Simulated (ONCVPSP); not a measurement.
**Building the ONCV potential for mercury (PBE, fully relativistic).**

The input file (ONCVPSP 4.0.1):

```
# ATOM AND REFERENCE CONFIGURATION
# atsym  z   nc   nv     iexc    psfile
  Hg 80.00    9    5        4      upf
#
#   n    l    f
    1    0    2.00
    2    0    2.00
    2    1    6.00
    3    0    2.00
    3    1    6.00
    3    2   10.00
    4    0    2.00
    4    1    6.00
    4    2   10.00
    4    3   14.00
    5    0    2.00
    5    1    6.00
    5    2   10.00
    6    0    1.00
#
# PSEUDOPOTENTIAL AND OPTIMIZATION
# lmax
    3
#
#   l,   rc,      ep,       ncon, nbas, qcut
    0    1.60    0.00    3    7    5.90
    1    1.60    0.00    4    9   10.80
    2    1.70    0.00    4    9    8.70
    3    0.70    0.00    4    9   20.60
#
# LOCAL POTENTIAL
# lloc, lpopt,  rc(5),   dvloc0
    4    4    0.60    0.00
#
# VANDERBILT-KLEINMAN-BYLANDER PROJECTORs
# l, nproj, debl
    0    2    1.00
    1    1    2.30
    2    2    3.80
    3    2    1.60
#
# MODEL CORE CHARGE
# icmod, fcfact, rcfact
    0    0.00    0.00
#
# LOG DERIVATIVE ANALYSIS
# epsh1, epsh2, depsh
   -6.00    5.00    0.04
#
# OUTPUT GRID
# rlmax, drl
    6.00    0.01
#
# TEST CONFIGURATIONS
# ncnf
    4
# nvcnf
#   n    l    f
    5
    4    3   14.00
    5    0    2.00
    5    1    6.00
    5    2   10.00
    6    0    2.00
#
    5
    4    3   14.00
    5    0    2.00
    5    1    6.00
    5    2   10.00
    6    0    0.00
#
    5
    4    3   14.00
    5    0    2.00
    5    1    6.00
    5    2    9.00
    6    0    0.00
#
    5
    4    3   14.00
    5    0    2.00
    5    1    6.00
    5    2    8.00
    6    0    0.00
#
```

Command:

```bash
oncvpspr.x < Hg.dat > Hg.out
```

Output (shortened: citation, most of the input echo, consistency checks and plot data are left out):

```
ONCVPSP  (Optimized Norm-Conservinng Vanderbilt PSeudopotential)
relativistic version 4.0.1

#   n    l    f        energy (Ha)
    1    0    2.00    -3.0522998D+03
    2    0    2.00    -5.4077611D+02
    2    1    6.00    -4.4716722D+02    -5.1875819D+02
    3    0    2.00    -1.2856474D+02
    3    1    6.00    -1.0281267D+02    -1.1867056D+02
    3    2   10.00    -8.3078973D+01    -8.6475862D+01
    4    0    2.00    -2.8525573D+01
    4    1    6.00    -2.0458000D+01    -2.4286909D+01
    4    2   10.00    -1.2828946D+01    -1.3542606D+01
    4    3   14.00    -3.7772466D+00    -3.9313071D+00
    5    0    2.00    -4.6652375D+00
    5    1    6.00    -2.5985577D+00    -3.2690955D+00
    5    2   10.00    -6.6570937D-01    -7.3454044D-01
    6    0    1.00    -5.4092631D-01

Reference configufation results
  iterations    23
  all-electron total energy (Ha)   -1.96617610D+04

Begin loop to  construct optimized pseudo wave functions
and semi-local pseudopoentials for all angular momenta

Calculating optimized projector #   1

 for l=   0

    Fraction of norm inside rc  0.978782
    Optimizing pswf for qcut=   5.91 a_B^-1,  ecut=  17.44 Ha
    Residual kinetic energy error=  7.17D-05 Ha

    Energy error per electron        Cutoff
         Ha          eV             Ha
         0.01000     0.27211        7.07
         0.00100     0.02721        9.21
         0.00010     0.00272       16.63
         0.00001     0.00027       64.73

Calculating optimized projector #   2

 for l=   0

    Fraction of norm inside rc  0.116139
    Optimizing pswf for qcut=   5.91 a_B^-1,  ecut=  17.44 Ha
    Residual kinetic energy error=  3.04D-04 Ha

    Energy error per electron        Cutoff
         Ha          eV             Ha
         0.01000     0.27211        6.37
         0.00100     0.02721       14.01
         0.00010     0.00272       31.18
         0.00001     0.00027       76.20

Calculating optimized projector #   1

 for l=   1

    Fraction of norm inside rc  0.916690
    Optimizing pswf for qcut=  10.79 a_B^-1,  ecut=  58.25 Ha
    Residual kinetic energy error=  8.33D-09 Ha

    Energy error per electron        Cutoff
         Ha          eV             Ha
         0.01000     0.27211       22.53
         0.00100     0.02721       32.34
         0.00010     0.00272       39.27
         0.00001     0.00027       44.92

Calculating optimized projector #   1

 for l=   1

    Fraction of norm inside rc  0.955583
    Optimizing pswf for qcut=  10.79 a_B^-1,  ecut=  58.25 Ha
    Residual kinetic energy error=  6.86D-09 Ha

    Energy error per electron        Cutoff
         Ha          eV             Ha
         0.01000     0.27211       14.31
         0.00100     0.02721       28.74
         0.00010     0.00272       37.35
         0.00001     0.00027       43.62

   Wellstate for l =  2  n =  7 kap= -3
     eigenvalue =   3.1343
     asymptotic potential =   3.6343
     half-point radius =  2.9137

Calculating optimized projector #   1

 for l=   2

    Fraction of norm inside rc  0.694899
    Optimizing pswf for qcut=   8.69 a_B^-1,  ecut=  37.76 Ha
    Residual kinetic energy error=  2.49D-08 Ha

    Energy error per electron        Cutoff
         Ha          eV             Ha
         0.01000     0.27211       17.35
         0.00100     0.02721       22.41
         0.00010     0.00272       26.92
         0.00001     0.00027       30.59

Calculating optimized projector #   2

 for l=   2

    Fraction of norm inside rc  0.106406
    Optimizing pswf for qcut=   8.69 a_B^-1,  ecut=  37.76 Ha
    Residual kinetic energy error=  3.52D-07 Ha

    Energy error per electron        Cutoff
         Ha          eV             Ha
         0.01000     0.27211       18.06
         0.00100     0.02721       23.03
         0.00010     0.00272       26.74
         0.00001     0.00027       29.47

   Wellstate for l =  2  n =  7 kap=  2
     eigenvalue =   3.0655

Calculating optimized projector #   1

 for l=   2

    Fraction of norm inside rc  0.730735
    Optimizing pswf for qcut=   8.69 a_B^-1,  ecut=  37.76 Ha
    Residual kinetic energy error=  9.49D-08 Ha

    Energy error per electron        Cutoff
         Ha          eV             Ha
         0.01000     0.27211       18.38
         0.00100     0.02721       23.67
         0.00010     0.00272       28.18
         0.00001     0.00027       31.97

Calculating optimized projector #   2

 for l=   2

    Fraction of norm inside rc  0.112848
    Optimizing pswf for qcut=   8.69 a_B^-1,  ecut=  37.76 Ha
    Residual kinetic energy error=  1.34D-07 Ha

    Energy error per electron        Cutoff
         Ha          eV             Ha
         0.01000     0.27211       18.99
         0.00100     0.02721       24.23
         0.00010     0.00272       28.16
         0.00001     0.00027       31.08

WARNING wellstate: negative energy specified for n= 5 l=  3
WARNING scattering state with energy  0.25000000
WARNING will be used for the first projector

   Wellstate for l =  3  n =  5 kap= -4
     eigenvalue =   0.2500
     asymptotic potential =   0.7500
     half-point radius =  6.7522

Calculating optimized projector #   1

 for l=   3

    Fraction of norm inside rc  0.850893
    Optimizing pswf for qcut=  20.59 a_B^-1,  ecut= 211.87 Ha
    Residual kinetic energy error=  3.08D-03 Ha

    Energy error per electron        Cutoff
         Ha          eV             Ha
         0.01000     0.27211      196.99
         0.00100     0.02721      383.10
         0.00010     0.00272      722.85
         0.00001     0.00027     1076.81

Calculating optimized projector #   2

 for l=   3

    Fraction of norm inside rc  0.000940
    Optimizing pswf for qcut=  20.59 a_B^-1,  ecut= 211.87 Ha
    Residual kinetic energy error=  1.38D-05 Ha

    Energy error per electron        Cutoff
         Ha          eV             Ha
         0.01000     0.27211      103.49
         0.00100     0.02721      154.92
         0.00010     0.00272      188.73
         0.00001     0.00027      216.47

   Wellstate for l =  3  n =  5 kap=  3
     eigenvalue =  -2.3313

Calculating optimized projector #   1

 for l=   3

    Fraction of norm inside rc  0.858222
    Optimizing pswf for qcut=  20.59 a_B^-1,  ecut= 211.87 Ha
    Residual kinetic energy error=  3.25D-03 Ha

    Energy error per electron        Cutoff
         Ha          eV             Ha
         0.01000     0.27211      197.57
         0.00100     0.02721      403.80
         0.00010     0.00272      725.50
         0.00001     0.00027     1085.41

Calculating optimized projector #   2

 for l=   3

    Fraction of norm inside rc  0.000907
    Optimizing pswf for qcut=  20.59 a_B^-1,  ecut= 211.87 Ha
    Residual kinetic energy error=  1.48D-05 Ha

    Energy error per electron        Cutoff
         Ha          eV             Ha
         0.01000     0.27211      104.12
         0.00100     0.02721      155.52
         0.00010     0.00272      189.37
         0.00001     0.00027      217.56

Construct Vanderbilt / Kleinmman-Bylander projectors

B matrix Hermiticity error, ll=  0  kap= -1
   1   2    8.5201D-04

  Orthonormal projector coefficients  3.2422E+01  3.0067E+00

B matrix Hermiticity error, ll=  2  kap= -3
   1   2   -5.0235D-04

  Orthonormal projector coefficients  1.6782E+01  1.2333E+00

B matrix Hermiticity error, ll=  2  kap=  2
   1   2   -5.3402D-04

  Orthonormal projector coefficients  1.7116E+01  1.2884E+00

B matrix Hermiticity error, ll=  3  kap= -4
   1   2    2.5263D-04

  Orthonormal projector coefficients -4.5978E+01 -1.5816E+01

B matrix Hermiticity error, ll=  3  kap=  3
   1   2    2.6222D-04

  Orthonormal projector coefficients -4.6440E+01 -1.6070E+01

 Orthonormal scalar projector coefficients, l =  1
  1.8589E+01  4.6371E-02

 Orthonormal spin-orbit projector coefficients, l =  1
 -1.6377E+00  1.0527E+00

 Orthonormal scalar projector coefficients, l =  2
  1.6910E+01  1.2577E+00  3.3571E-03  2.2409E-05

 Orthonormal spin-orbit projector coefficients, l =  2
 -3.4270E-01  1.5907E-01  2.8428E-02 -4.5885E-04

 Orthonormal scalar projector coefficients, l =  3
 -4.6176E+01 -1.5925E+01 -5.0729E-04 -3.9746E-06

 Orthonormal spin-orbit projector coefficients, l =  3
  1.5969E-01  8.1709E-02 -3.6502E-02 -3.4588E-04

Pseudoatom total energy -617.202834

Diagnostic tests using Vanderbilt-Kleinman-Bylander pseudopotentials
  relativistic with J = L +/- 1/2 projectors

   l  kap   rcore       rmatch      e in        delta e    norm test   slope test

   0  -1   1.6027872   1.6514513  -4.6652375   0.0000359   1.0004289   1.0004058
   0  -1   1.6027872   1.6514513  -0.5409263   0.0000264   1.0000879   0.9999697

   1  -2   1.6027872   1.6514513  -2.5985577  -0.0000042   0.9999940   1.0000010
   1   1   1.6027872   1.6514513  -3.2690955   0.0000012   1.0000030   0.9999916

   2  -3   1.7015930   1.7532570  -0.6657094  -0.0000070   1.0000932   1.0001219
   2   2   1.7015930   1.7532570  -0.7345404   0.0000034   1.0001067   1.0001011
   2  -3   1.7015930   1.7532570   3.1342906   0.0001056   1.0003790   1.0003790
   2   2   1.7015930   1.7532570   3.1097717   0.0001142   1.0003649   1.0003649

   3  -4   0.7020282   0.7233433  -3.7772466  -0.0002800   1.0007238   1.0009167
   3   3   0.7020282   0.7233433  -3.9313071   0.0001371   1.0008493   1.0006819
   3  -4   0.7020282   0.7233433   0.2500000  -0.0000571   1.0013009   1.0013009
   3   3   0.7020282   0.7233433   0.2497244  -0.0000150   1.0012999   1.0012999

Diagnostic tests using Vanderbilt-Kleinman-Bylander pseudopotentials
  relativistic with scalar and spin-orbit non-local projectors

   l  kap   rcore       rmatch      e in        delta e    norm test   slope test

   0  -1   1.6027872   1.6514513  -4.6652375   0.0000359   1.0004289   1.0004058
   0  -1   1.6027872   1.6514513  -0.5409263   0.0000264   1.0000879   0.9999697

   1  -2   1.6027872   1.6514513  -2.5985577  -0.0000042   0.9999940   1.0000010
   1   1   1.6027872   1.6514513  -3.2690955   0.0000012   1.0000030   0.9999916

   2  -3   1.7015930   1.7532570  -0.6657094  -0.0004249   1.0001606   0.9995160
   2   2   1.7015930   1.7532570  -0.7345404  -0.0004277   1.0001853   0.9995981
   2  -3   1.7015930   1.7532570   3.1342906   0.0000624   1.0003314   1.0003314
   2   2   1.7015930   1.7532570   3.1097717   0.0000959   1.0003347   1.0003347

   3  -4   0.7020282   0.7233433  -3.7772466  -0.0002728   1.0007238   1.0009179
   3   3   0.7020282   0.7233433  -3.9313071   0.0001443   1.0008493   1.0006830
   3  -4   0.7020282   0.7233433   0.2500000  -0.0000526   1.0013014   1.0013014
   3   3   0.7020282   0.7233433   0.2497244  -0.0000109   1.0013004   1.0013004

Ghost test for J = L + 1/2

 Testing for bound ghosts
   n   l    E NL Schr. Eq   E Basis Diag.   E Cutoff

       0                      -10.623057     74.52  WARNING - GHOST(-)
   1   0       -4.665202       -4.665041     74.52
   2   0       -0.540900       -0.516299     74.52

       1                       -5.997451    118.73  WARNING - GHOST(-)
   2   1       -2.598562       -2.598530    118.73

   3   2       -0.665716       -0.664859    153.20

   4   3       -3.777527       -3.776563   1002.85

 Testing for highly-localized positive-energy ghosts
       l    <radius>/rc     E Basis Diag.   E Cutoff

       2        0.917900       11.824669    153.20  WARNING - GHOST(+)

Ghost test for J = L - 1/2

 Testing for bound ghosts
   n   l    E NL Schr. Eq   E Basis Diag.   E Cutoff

       0                      -10.623057     74.52  WARNING - GHOST(-)
   1   0       -4.665202       -4.665041     74.52
   2   0       -0.540900       -0.516299     74.52

       1                       -3.625221    118.73  WARNING - GHOST(-)
   2   1       -3.269094       -3.269053    118.73

   3   2       -0.734537       -0.733988    153.20

   4   3       -3.931170       -3.930317   1002.85

 Testing for highly-localized positive-energy ghosts
       l    <radius>/rc     E Basis Diag.   E Cutoff

       2        0.980900       12.277574    153.20  WARNING - GHOST(+)

Test configuration 0

   n   l kap    f        eae           eps        diff
   1   0  -1  2.0000-3052.29975818
   2   0  -1  2.0000 -540.77610616
   2   1  -2  4.0000 -447.16722279
   2   1   1  2.0000 -518.75818843
   3   0  -1  2.0000 -128.56474405
   3   1  -2  4.0000 -102.81266567
   3   1   1  2.0000 -118.67055676
   3   2  -3  6.0000  -83.07897339
   3   2   2  4.0000  -86.47586154
   4   0  -1  2.0000  -28.52557311
   4   1  -2  4.0000  -20.45800011
   4   1   1  2.0000  -24.28690879
   4   2  -3  6.0000  -12.82894574
   4   2   2  4.0000  -13.54260555
   4   3  -4  8.0000   -3.77724656   -3.77752661   -2.80E-04
   4   3   3  6.0000   -3.93130710   -3.93117003    1.37E-04
   5   0  -1  2.0000   -4.66523752   -4.66520167    3.59E-05
   5   1  -2  4.0000   -2.59855770   -2.59856189   -4.19E-06
   5   1   1  2.0000   -3.26909548   -3.26909433    1.15E-06
   5   2  -3  6.0000   -0.66570937   -0.66571635   -6.98E-06
   5   2   2  4.0000   -0.73454044   -0.73453700    3.45E-06
   6   0  -1  1.0000   -0.54092631   -0.54089993    2.64E-05

    Total energies and differences
      AE_ref= -1.96617610E+04  AE_tst= -1.96617610E+04  dif=  0.00E+00
      PS_ref= -6.17202834E+02  PS_tst= -6.17202834E+02  dif=  1.82E-12
      PSP excitation error= -1.82E-12

Test configuration 1

   n   l kap    f        eae           eps        diff
   1   0  -1  2.0000-3051.96550466
   2   0  -1  2.0000 -540.44498127
   2   1  -2  4.0000 -446.83609865
   2   1   1  2.0000 -518.42682116
   3   0  -1  2.0000 -128.23319544
   3   1  -2  4.0000 -102.48110248
   3   1   1  2.0000 -118.33902354
   3   2  -3  6.0000  -82.74764042
   3   2   2  4.0000  -86.14455345
   4   0  -1  2.0000  -28.19363270
   4   1  -2  4.0000  -20.12608153
   4   1   1  2.0000  -23.95498399
   4   2  -3  6.0000  -12.49711930
   4   2   2  4.0000  -13.21077232
   4   3  -4  8.0000   -3.44537525   -3.43520719    1.02E-02
   4   3   3  6.0000   -3.59944183   -3.58868853    1.08E-02
   5   0  -1  2.0000   -4.33215610   -4.32818330    3.97E-03
   5   1  -2  4.0000   -2.26405326   -2.26346860    5.85E-04
   5   1   1  2.0000   -2.93535554   -2.93391220    1.44E-03
   5   2  -3  6.0000   -0.33663532   -0.33686589   -2.31E-04
   5   2   2  4.0000   -0.40405960   -0.40422502   -1.65E-04
   6   0  -1  2.0000   -0.25096782   -0.25074449    2.23E-04

    Total energies and differences
      AE_ref= -1.96617610E+04  AE_tst= -1.96621543E+04  dif= -3.93E-01
      PS_ref= -6.17202834E+02  PS_tst= -6.17595953E+02  dif= -3.93E-01
      PSP excitation error= -1.53E-04

Test configuration 2

   n   l kap    f        eae           eps        diff
   1   0  -1  2.0000-3052.67541716
   2   0  -1  2.0000 -541.14748832
   2   1  -2  4.0000 -447.53860771
   2   1   1  2.0000 -519.12991661
   3   0  -1  2.0000 -128.93639845
   3   1  -2  4.0000 -103.18433043
   3   1   1  2.0000 -119.04220906
   3   2  -3  6.0000  -83.45037395
   3   2   2  4.0000  -86.84723944
   4   0  -1  2.0000  -28.89751970
   4   1  -2  4.0000  -20.82988142
   4   1   1  2.0000  -24.65883246
   4   2  -3  6.0000  -13.20068072
   4   2   2  4.0000  -13.91436239
   4   3  -4  8.0000   -4.14895244   -4.16343482   -1.45E-02
   4   3   3  6.0000   -4.30301603   -4.31730396   -1.43E-02
   5   0  -1  2.0000   -5.03749162   -5.04313336   -5.64E-03
   5   1  -2  4.0000   -2.97155746   -2.97263448   -1.08E-03
   5   1   1  2.0000   -3.64176740   -3.64390058   -2.13E-03
   5   2  -3  6.0000   -1.02977432   -1.02974514    2.92E-05
   5   2   2  4.0000   -1.10039171   -1.10043141   -3.97E-05
   6   0  -1  0.0000   -0.85836002   -0.85836002    0.00E+00

    Total energies and differences
      AE_ref= -1.96617610E+04  AE_tst= -1.96610633E+04  dif=  6.98E-01
      PS_ref= -6.17202834E+02  PS_tst= -6.16504919E+02  dif=  6.98E-01
      PSP excitation error= -2.35E-04

Test configuration 3

   n   l kap    f        eae           eps        diff
   1   0  -1  2.0000-3053.23969699
   2   0  -1  2.0000 -541.71370816
   2   1  -2  4.0000 -448.10484660
   2   1   1  2.0000 -519.69607891
   3   0  -1  2.0000 -129.50020235
   3   1  -2  4.0000 -103.74805951
   3   1   1  2.0000 -119.60614973
   3   2  -3  6.0000  -84.01459513
   3   2   2  4.0000  -87.41155461
   4   0  -1  2.0000  -29.45948452
   4   1  -2  4.0000  -21.39162771
   4   1   1  2.0000  -25.22079643
   4   2  -3  6.0000  -13.76234549
   4   2   2  4.0000  -14.47610770
   4   3  -4  8.0000   -4.70989345   -4.72599791   -1.61E-02
   4   3   3  6.0000   -4.86404560   -4.87995292   -1.59E-02
   5   0  -1  2.0000   -5.58881345   -5.59656868   -7.76E-03
   5   1  -2  4.0000   -3.51092068   -3.51266490   -1.74E-03
   5   1   1  2.0000   -4.18833322   -4.19122724   -2.89E-03
   5   2  -3  5.4000   -1.52996654   -1.53016666   -2.00E-04
   5   2   2  3.6000   -1.60605966   -1.60634900   -2.89E-04
   6   0  -1  0.0000   -1.25454067   -1.25454067    0.00E+00

    Total energies and differences
      AE_ref= -1.96617610E+04  AE_tst= -1.96597576E+04  dif=  2.00E+00
      PS_ref= -6.17202834E+02  PS_tst= -6.15199099E+02  dif=  2.00E+00
      PSP excitation error= -3.36E-04

Test configuration 4

   n   l kap    f        eae           eps        diff
   1   0  -1  2.0000-3053.85748608
   2   0  -1  2.0000 -542.33381413
   2   1  -2  4.0000 -448.72501018
   2   1   1  2.0000 -520.31620349
   3   0  -1  2.0000 -130.11623339
   3   1  -2  4.0000 -104.36396653
   3   1   1  2.0000 -120.22242019
   3   2  -3  6.0000  -84.63127685
   3   2   2  4.0000  -88.02839263
   4   0  -1  2.0000  -30.07233437
   4   1  -2  4.0000  -22.00407472
   4   1   1  2.0000  -25.83363980
   4   2  -3  6.0000  -14.37460715
   4   2   2  4.0000  -15.08851728
   4   3  -4  8.0000   -5.32097972   -5.33892449   -1.79E-02
   4   3   3  6.0000   -5.47527596   -5.49300639   -1.77E-02
   5   0  -1  2.0000   -6.18508246   -6.19618510   -1.11E-02
   5   1  -2  4.0000   -4.09170445   -4.09452753   -2.82E-03
   5   1   1  2.0000   -4.77836532   -4.78235964   -3.99E-03
   5   2  -3  4.8000   -2.06868765   -2.06933380   -6.46E-04
   5   2   2  3.2000   -2.15041444   -2.15117632   -7.62E-04
   6   0  -1  0.0000   -1.68046241   -1.68046241    0.00E+00

    Total energies and differences
      AE_ref= -1.96617610E+04  AE_tst= -1.96579297E+04  dif=  3.83E+00
      PS_ref= -6.17202834E+02  PS_tst= -6.13370728E+02  dif=  3.83E+00
      PSP excitation error= -7.83E-04
```

Note: ghosts flagged at negative energy: s at -289.1 eV, p3/2 at -163.2 eV, p1/2 at -98.6 eV; GHOST(+) flagged for d5/2 at 321.8 eV, d3/2 at 334.1 eV. A true bound ghost makes a file unfit for plane-wave use.

The run took about 9.9 s on one core of a shared server CPU.
